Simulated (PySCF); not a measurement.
Geometry:
| atom | x (Å) | y (Å) | z (Å) |
| --- | --- | --- | --- |
| In1 | 0.668 | 0.060 | -1.407 |
| O2 | 0.574 | 0.025 | 1.013 |
| C3 | -0.397 | -0.043 | 1.749 |
| C4 | -0.216 | -0.081 | 3.234 |
| C5 | -1.791 | -0.092 | 1.199 |
| H6 | -0.762 | 0.756 | 3.697 |
| H7 | -0.660 | -1.006 | 3.636 |
| H8 | 0.848 | -0.030 | 3.493 |
| H9 | -1.879 | -0.965 | 0.534 |
| H10 | -1.957 | 0.796 | 0.569 |
| H11 | -2.560 | -0.142 | 1.980 |
| C12 | 2.837 | 0.133 | -1.541 |
| H13 | 3.161 | 0.058 | -2.591 |
| H14 | 3.289 | -0.704 | -0.988 |
| H15 | 3.231 | 1.076 | -1.132 |
| C16 | -0.498 | 1.901 | -1.614 |
| H17 | -1.566 | 1.705 | -1.798 |
| H18 | -0.116 | 2.505 | -2.452 |
| H19 | -0.406 | 2.516 | -0.704 |
| C20 | -0.355 | -1.856 | -1.683 |
| H21 | 0.016 | -2.360 | -2.589 |
| H22 | -1.444 | -1.734 | -1.793 |
| H23 | -0.161 | -2.530 | -0.833 |

- structure optimised with PBE0-D3(BJ)/def2-SVP
- shieldings: GIAO KT2/pcSseg-1 (def2-TZVP on In)
- program: PySCF
- scalar relativity only through the core potential, one averaged value for each set of equivalent atoms, gas phase, one computed conformer

Referencing at the same level of theory: ¹³C and ¹H against TMS; H2O for ¹⁷O.

```tsv
atoms	nucleus	count	δ (ppm)
O2	¹⁷O	1	566.8
H13/H14/H15/H17/H18/H19/H21/H22/H23	¹H	9	?
C12/C16/C20	¹³C	3	-7.0
H6/H7/H8/H9/H10/H11	¹H	6	2.25
C4/C5	¹³C	2	?
C3	¹³C	1	207.3
```

Complete the table.

Results:


- C4/C5: 31.3 ppm, carbon bonded to C, 3 H
- H13/H14/H15/H17/H18/H19/H21/H22/H23: -0.22 ppm, hydrogen on a carbon bonded to In

In is described by an effective core potential, so it has no shielding of its own here; spin–orbit effects on the atoms bonded to it, which can be large, are absent, and the values of these neighbours are rough. Shifts are as computed, not scaled to solution data. Of 1211 compounds with measured shifts, 218 miss one by over three times the rms of a fit or turn the order of signals round; such compounds aren't used in these exercises. Unscaled 17O shifts of doubly bonded oxygen tend to come out too high, by tens of ppm or more. Experimental scales use liquid or dissolved standards, which lie at an offset from isolated H2O (liquid H2O: subtract about 36 ppm).

The KT2/pcSseg-1 In:def2-TZVP NMR shielding run behind this (23 atoms in its input) needed 66 s of wall time on one thread of Intel Xeon 6975P-C, with a peak memory of 1.3 GiB. The host was shared, so the time is rough.
